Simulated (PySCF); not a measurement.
Correlation energy of Po³⁺ (polonium, charge +3)

[Xe] 4f14 5d10 6s2 6p1, 2P determinant. Computed with PySCF 2.14 in def2-QZVPPD with the def2 core potential (60 electrons) (8s7p5d4f1g, 91 functions), with scalar relativity through the core potential. Frozen: 5s2 5p6 5d10; 3 electrons correlated.

```
  level  correlation energy (mhartree)
   CCSD                         -39.32
    (T)                          -0.38
CCSD(T)                         -39.70
```

Diagnostics: T1 = 0.0053, D1 = 0.0119, largest double amplitude 0.071.

Task: Is a single reference adequate?

Result: Mostly. T1 lies below 0.03, but a double amplitude of this size points to a near-degeneracy that CCSD handles and MP2 describes poorly.
